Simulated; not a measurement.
Reactions of C$_{2}$H$_{10}$GeSi, SMILES `C[CH]([SiH3])[GeH3]`.

Gas-phase electronic energies from the program, PBE0-D4/def2-TZVP geometries. CBS: MP2 limit from def2 TZ/QZ plus the TZ coupled-cluster correction, frozen cores. This one scheme is used for every species. DFT in def2-TZVPP. B3LYP here is the variant with VWN-RPA as its local correlation; programs differ in this. Elements past krypton have def2 core potentials. For Ge, Sn outer-core shells are correlated without core-valence functions, which leaves a few kJ/mol of doubt a bond. Scalar relativity is left out up to krypton. One conformer a species, not always the lowest.

| reaction | B3LYP-D4 (kcal/mol) | MP2/CBS(def2) (kcal/mol) |
| --- | --- | --- |
| `C[CH]([SiH3])[GeH3]` + `BO` → `BOC(C)[SiH3]` + GeH₄ | 15.4 | 21.6 |
| `C[CH]([SiH3])[GeH3]` + `C=C(C)C=O` → `C=[C]([GeH3])C=O` + `CC(C)[SiH3]` | 4.0 | 4.8 |
| `C[CH]([SiH3])[GeH3]` + `N=C(O)CO` → `OC/C(O)=N\[SiH3]` + `C[CH2][GeH3]` | -13.5 | -12.1 |
| `C[CH]([SiH3])[GeH3]` + `[OH][SnH3]` → `[SiH3][O][SnH3]` + `C[CH2][GeH3]` | -26.2 | -25.3 |
| `C[CH]([SiH3])[GeH3]` + `O=CCO` → `O=C[CH2][GeH3]` + `CC(O)[SiH3]` | 2.2 | 3.5 |
| `C[CH]([SiH3])[GeH3]` + `[OH][GeH2][F]` → `[F][GeH2][O][GeH3]` + `CC[SiH3]` | -11.8 | -9.1 |
| `C[CH]([SiH3])[GeH3]` + H₂ → `C[CH2][GeH3]` + SiH₄ | -6.3 | -2.9 |

Question: Give the CCSD(T)/CBS values in the same order. (An estimate is asked.)

Answer: The calculation gave: 19.0, 4.3, -11.5, -25.4, 3.2, -9.7, -4.9 kcal/mol.

Largest T1 diagnostic: 0.014, for `C=[C]([GeH3])C=O`.

Wall times of runs on species here (2 to 14 atoms): PBE0-D4/def2-TZVPP single point (20 runs), 0.05 to 7 s each on 2 to 4 threads, plus one NVIDIA H100 GPU for 2 of the runs; PBE0-D4/def2-TZVP vibrational analysis (13 runs), 0.15 s to 2.5 min each on 2 to 4 threads. They ran on various AMD EPYC, Arm Neoverse and Intel Xeon processors (where recorded). Some hosts and some GPUs were shared, so the times are rough. The program was a development build.
